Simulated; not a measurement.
Molecular dynamics of AlSi₁₆

input.yaml

```yaml
accuracy: low
crystal:
  lattice:
    - [0.0, 5.43, 5.43]
    - [5.43, 0.0, 5.43]
    - [5.43, 5.43, 0.0]
  atoms:
    - { symbol: Si, position: [-0.00127402, -0.00135625, 0.00131099] }
    - { symbol: Si, position: [0.12039627, 0.12057449, 0.13865644] }
    - { symbol: Si, position: [0.00036944, -0.00071399, 0.49985756] }
    - { symbol: Si, position: [0.12010901, 0.12031455, 0.62021506] }
    - { symbol: Si, position: [-0.0012276, 0.50120469, 0.00123673] }
    - { symbol: Si, position: [0.12924405, 0.62348911, 0.12357391] }
    - { symbol: Si, position: [-0.00124889, 0.50125323, 0.49870218] }
    - { symbol: Si, position: [0.12064046, 0.63801772, 0.62072221] }
    - { symbol: Si, position: [0.50131081, -0.0013543, 0.00130186] }
    - { symbol: Si, position: [0.62352804, 0.12948511, 0.12343514] }
    - { symbol: Si, position: [0.50135103, -0.00136733, 0.49866591] }
    - { symbol: Si, position: [0.63922979, 0.12036445, 0.6202676] }
    - { symbol: Si, position: [0.49991456, 0.50016481, 3.361e-05] }
    - { symbol: Si, position: [0.62368549, 0.62350546, 0.12359057] }
    - { symbol: Si, position: [0.5012841, 0.50124332, 0.49870495] }
    - { symbol: Si, position: [0.62359895, 0.62342152, 0.62935651] }
    - { symbol: Al, position: [0.25058082, 0.24887938, 0.74977117] }
magnetization:
  spin_polarized: true
basis:
  ecutwfc: 420.0
kpoints:
  mp_grid: { grid: [2, 2, 2] }
hamiltonian:
  xc: pbesol
  pseudopotentials: { kind: paw, paw: { folder: soft_1 } }
scf:
  occupations: { method: fermi_dirac, width: 0.02 }
  lower_state_search: "off"
md:
  timestep: 2
  n_steps: 170
  ensemble: nvt_langevin
  temperature: 1200.0
  initial_velocities: maxwell_boltzmann
  seed: 904041
  friction: 0.005
```

Command:

```bash
$ dft run input.yaml --threads 1 --pin off --max-ram 3072MiB --backend cpu --events-out ev --progress --plain --runs-dir out
```

It starts from a partly relaxed structure (largest force component 0.06 eV/Å).

Output, in part (step lines):

```
md step     0: t =     0.00 fs  T =  1129.4 K  F+E_penalty+E_count = -10464.95648698 eV  E_kin = 2.481792 eV  (11 SCF iters)
md step     1: t =     2.00 fs  T =  1119.1 K  F+E_penalty+E_count = -10464.89708928 eV  E_kin = 2.459069 eV  (6 SCF iters)
md step     2: t =     4.00 fs  T =  1061.7 K  F+E_penalty+E_count = -10464.72947430 eV  E_kin = 2.332947 eV  (6 SCF iters)
md step     3: t =     6.00 fs  T =   970.2 K  F+E_penalty+E_count = -10464.46817935 eV  E_kin = 2.131947 eV  (6 SCF iters)
md step     4: t =     8.00 fs  T =   849.5 K  F+E_penalty+E_count = -10464.14321962 eV  E_kin = 1.866751 eV  (5 SCF iters)
md step     5: t =    10.00 fs  T =   715.0 K  F+E_penalty+E_count = -10463.79485557 eV  E_kin = 1.571223 eV  (6 SCF iters)
md step     6: t =    12.00 fs  T =   619.3 K  F+E_penalty+E_count = -10463.47180632 eV  E_kin = 1.360922 eV  (6 SCF iters)
md step     7: t =    14.00 fs  T =   465.4 K  F+E_penalty+E_count = -10463.22135122 eV  E_kin = 1.022670 eV  (6 SCF iters)
[... lines left out ...]
md step   170: t =   340.00 fs  T =  1208.8 K  F+E_penalty+E_count = -10461.98984401 eV  E_kin = 2.656296 eV  (6 SCF iters)
```

The steps, from the saved trajectory:

```csv
time (fs),T (K),potential energy less start (eV)
0.0,1129,0.000
10.0,715,1.162
20.0,333,1.944
30.0,774,1.105
40.0,880,1.085
50.0,443,1.941
60.0,623,1.661
70.0,799,1.486
80.0,802,1.732
90.0,680,2.120
100.0,920,2.076
110.0,1045,1.988
120.0,713,2.616
130.0,911,2.352
140.0,1146,2.113
150.0,1096,2.319
160.0,986,2.596
170.0,1053,2.287
180.0,1149,1.912
190.0,751,2.543
200.0,988,2.113
210.0,1137,1.820
220.0,1020,2.255
230.0,628,2.968
240.0,1188,2.149
250.0,1232,1.895
260.0,964,2.637
270.0,1022,2.692
280.0,1130,2.578
290.0,1207,2.329
300.0,1275,2.394
310.0,1265,2.810
320.0,1177,2.898
330.0,1034,3.111
340.0,1209,2.967
```

All steps were run. The mean temperature of the second half is 11 % below the set value. A run of 0.34 ps of so small a system gives no equilibrium averages. Limits of this set-up: coarse k mesh, PAW files made for another functional, low accuracy level.

Mean squared displacements from the first frame to the last, about the centre of mass: Si 0.10 Å², Al 0.11 Å².

Last frame:

```xyz
17
Lattice="0.0000 5.4300 5.4300 5.4300 0.0000 5.4300 5.4300 5.4300 0.0000" Properties=species:S:1:pos:R:3
Si 0.109 -0.174 -0.015
Si 1.815 0.855 1.272
Si 2.657 2.771 0.495
Si 4.429 4.040 1.540
Si 2.638 -0.595 3.253
Si 4.141 0.960 4.098
Si 5.321 2.381 2.799
Si 6.635 3.694 4.489
Si 0.325 2.338 2.856
Si 1.617 3.917 4.220
Si 2.933 5.197 2.720
Si 3.901 6.744 4.257
Si 2.736 2.606 5.770
Si 4.214 3.780 7.131
Si 5.319 5.364 5.691
Si 6.852 6.839 6.886
Al 5.508 5.342 3.227
```

Time of the run: 20 min on 1 thread of Arm Neoverse V1, with other jobs on the host, peak memory 0.62 GiB.
